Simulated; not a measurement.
Compare A (`OB1CC[Se]1`) with its isomer B (`CBOC=[Se]`).

Calculated with an electronic-structure code (gas phase, PBE0-D4/def2-TZVP geometries, no zero-point term in ΔE). CCSD(T)/CBS adds triple-zeta CCSD(T) − MP2 to the extrapolated MP2 energy (def2 sets, frozen cores). Functionals use def2-TZVPP. B3LYP here is the variant with VWN-RPA as its local correlation; programs differ in this. For Se outer-core shells are correlated without core-valence functions, which leaves a few kJ/mol of doubt a bond. Scalar relativity is left out up to krypton. One conformer a species, not always the lowest.

Q: Which is lower in electronic energy at CCSD(T)/CBS, and by how much? (Estimate.)

A: The calculation gave: A, by 152.8 kJ/mol.

Q: Give E(B) − E(A) in kJ/mol with PBE-D4, CCSD/def2-TZVPP, PBE0-D4, ωB97M-V, r2SCAN-D4, MP2/def2-TZVPP, B3LYP-D4. (Estimate.)

A: Computed: PBE-D4 149.7, CCSD/def2-TZVPP 157.0, PBE0-D4 163.9, ωB97M-V 154.3, r2SCAN-D4 147.4, MP2/def2-TZVPP 165.4, B3LYP-D4 132.9. None reverses the order clearly.

Largest T1 diagnostic: 0.017.

From PBE to PBE0 (25 % exact exchange), in def2-TZVPP and without D4, E(B) − E(A) moves by +14.5 kJ/mol. In def2-TZVPP, CCSD(T) changes the Hartree–Fock value by +18.5 kJ/mol (the triples alone add −3.5 kJ/mol) and MP2 changes it by +30.5 kJ/mol.

Wall-clock times of runs on species here (10 atoms): PBE-D4/def2-TZVPP single point (2 runs), 2.7 to 2.8 s each; CCSD(T)/def2-TZVPP single point (2 runs), 2.2 to 3.5 min each. They ran on 4 threads of Arm Neoverse V1 or Intel Xeon Platinum 8175M. The hosts were shared, so the times are rough. The program was a development build.
